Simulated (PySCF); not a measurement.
C2H12Ge2OSi.
Z-matrix (Å and degrees, PBE0-D3(BJ)/def2-SVP geometry), rows numbered from 1:
```
C 
C   1  1.5303
Ge  2  1.9700  1  112.49
Ge  2  1.9541  1  111.26  3   123.87
O   4  1.7869  2  107.85  1  -164.22
Si  5  1.6553  4  135.12  2   -69.17
H   1  1.1019  2  111.67  3    57.62
H   1  1.1025  2  111.73  3   -62.22
H   1  1.1031  2  112.07  3   177.60
H   2  1.1036  1  110.17  3  -118.08
H   3  1.5437  2  108.31  1   -43.40
H   3  1.5408  2  110.08  1    75.39
H   3  1.5383  2  111.00  1  -163.18
H   4  1.5382  2  111.26  1   -49.06
H   4  1.5455  2  112.36  1    76.35
H   6  1.5001  5  110.95  4    29.16
H   6  1.4913  5  108.97  4   149.15
H   6  1.4958  5  110.90  4   -90.80
```

Computed with PySCF at PBE0/pcSseg-1 and wB97X-D/def2-SVPD, non-relativistic, on one gas-phase PBE0-D3(BJ)/def2-SVP geometry that isn't relaxed in the solvent. The solvent is an IEF-PCM continuum (cavity from Bondi-type radii × 1.2). Specific hydrogen bonds and non-electrostatic terms are outside this model. Spin–orbit coupling is left out although an atom past zinc is present.

Gas phase at PBE0/pcSseg-1: HOMO -7.97 eV, LUMO 0.01 eV, dipole 1.86 D.

Q: What does the continuum do to the energy, the frontier levels and the dipole at PBE0/pcSseg-1 in dichloromethane?

A: 
```tsv
solvent	ε	E(solvent) − E(gas) (kJ/mol)	polarisation term (kJ/mol)	distortion of the solute (kJ/mol)	HOMO (eV)	LUMO (eV)	dipole (D)
dichloromethane	8.93	-6.95	-7.88	0.93	-7.82	0.09	2.40
```

The first energy column is the sum of the next two and covers electrostatics alone.

Q: Which radius a makes the point-dipole formula ΔE = −[(ε − 1)/(2ε + 1)]·μ²/a³ give the value in dichloromethane, with the gas-phase dipole?

A: μ = 0.730 au and |ΔE| = 0.00265 Eh give a = 2.32 Å; the farthest nucleus lies 4.20 Å from the centroid of the nuclei, so such a sphere wouldn't even hold the nuclei. The formula assumes a rigid point dipole at the centre of a sphere.

Q: Which Hirshfeld charges (PBE0/pcSseg-1) respond most in dichloromethane (means over atoms taken as equivalent)?

A: 
```
      atoms                       environment  gas (e)  solvent (e)  change
         O5        oxygen bonded to Ge and Si   -0.329       -0.339  -0.010
        H10                  methine hydrogen   +0.034       +0.039  +0.005
         C2     sp3 carbon bound to germanium   -0.178       -0.175  +0.003
        H15                     Ge–H hydrogen   -0.071       -0.068  +0.003
   H7/H8/H9                   methyl hydrogen   +0.039       +0.042  +0.003
H11/H12/H13                     Ge–H hydrogen   -0.070       -0.072  -0.002
        Ge3     germanium bonded to C and 3 H   +0.295       +0.293  -0.002
        Ge4  germanium bonded to C, O and 2 H   +0.416       +0.417  +0.001
```

Q: Which Mayer bond orders change most in dichloromethane?

A: 
```tsv
bond	length (Å)	gas	solvent	change
Ge4–O5	1.787	0.721	0.702	-0.019
C2–Ge3	1.970	0.866	0.875	+0.009
C2–Ge4	1.954	0.882	0.889	+0.007
Si6–H16	1.500	0.912	0.917	+0.005
C2–H10	1.104	0.909	0.905	-0.004
C1–H9	1.103	0.962	0.960	-0.002
Ge3–H13	1.538	0.951	0.949	-0.002
Ge4–H15	1.545	0.933	0.935	+0.002
```

Gas phase at wB97X-D/def2-SVPD: HOMO -9.74 eV, LUMO 1.52 eV, dipole 1.89 D.

Q: What does the continuum do to the energy, the frontier levels and the dipole at wB97X-D/def2-SVPD in dichloromethane?

A: 
```csv
solvent,ε,E(solvent) − E(gas) (kJ/mol),polarisation term (kJ/mol),distortion of the solute (kJ/mol),HOMO (eV),LUMO (eV),dipole (D)
dichloromethane,8.93,-6.64,-7.69,1.05,-9.58,1.58,2.47
```

Q: How does the static polarisability (wB97X-D/def2-SVPD, frozen core, with the continuum's full static response) change?

A: 
```csv
medium,isotropic (au),principal values (au),⟨r²⟩ of the electrons (bohr²)
gas,114.7,"99.2, 119.0, 126.0",1903.1
dichloromethane,150.2,"136.3, 154.6, 159.8",1903.2
```

The isotropic value in dichloromethane is 1.31 times the gas-phase one; no cavity-field correction is applied. ⟨r²⟩ is taken about the centre of nuclear charge.

Note: wB97X-D ran without an empirical dispersion term, which enters the total energy and its gradient alone.

Wall-clock times with 18 atoms in the input: PBE0/pcSseg-1 NMR shielding (2 runs), 38 to 48 s each; TDDFT wB97X-D/def2-SVPD (2 runs), 62 s to 6.8 min each. They ran on one thread of Arm Neoverse V2. The times give a sense of scale, and aren't a controlled comparison. The hosts were shared with other jobs.
